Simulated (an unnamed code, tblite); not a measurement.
Cost and result up the ladder for KC₄ (the lowest doublet isomer of a short search) (5 atoms). The state is a doublet with charge 0. Geometry: r2SCAN-D4/def2-SVP.

| atom | x (Å) | y (Å) | z (Å) |
| --- | --- | --- | --- |
| K1 | -0.290 | 0.137 | -2.029 |
| C2 | 0.761 | -0.073 | 0.574 |
| C3 | -0.557 | 0.081 | 0.773 |
| C4 | 1.920 | -0.292 | 0.058 |
| C5 | -1.834 | 0.146 | 0.624 |

The unnamed code on 2 threads of Arm Neoverse V2 on a shared host; xTB runs through tblite. Times are rough, summed over both states, and most runs start from the orbitals of an earlier one. PBE0-D4/def2-TZVP serves as the yardstick here, not as an exact answer. The other state is a triplet.

The xTB rows come from tblite. At PBE0-D4/def2-TZVP a singlet of charge 1 lies 0.06 eV below the triplet, each at its own geometry. That singlet is doubtful there (restricted singlet whose occupied levels cross empty ones at other levels, untested at these). The structure comes from a short search, and lower isomers may exist.

Raw xTB energies of ions are shifted by several eV, and xTB has no spin-polarisation term.

| level | functions | wall time | vertical IE (eV) | difference from PBE0-D4/def2-TZVP (eV) |
| --- | --- | --- | --- | --- |
| GFN1-xTB | 20 | – | 13.39 | 4.98 |
| GFN2-xTB | 20 | – | 13.20 | 4.79 |
| PBE-D4/def2-TZVP | 157 | 13 s | 8.38 | -0.03 |
| PBE0-D4/def2-TZVP | 157 | 20 s | 8.40 | 0.00 |
| r2SCAN-D4/def2-TZVP | 157 | 38 s | 8.36 | -0.05 |
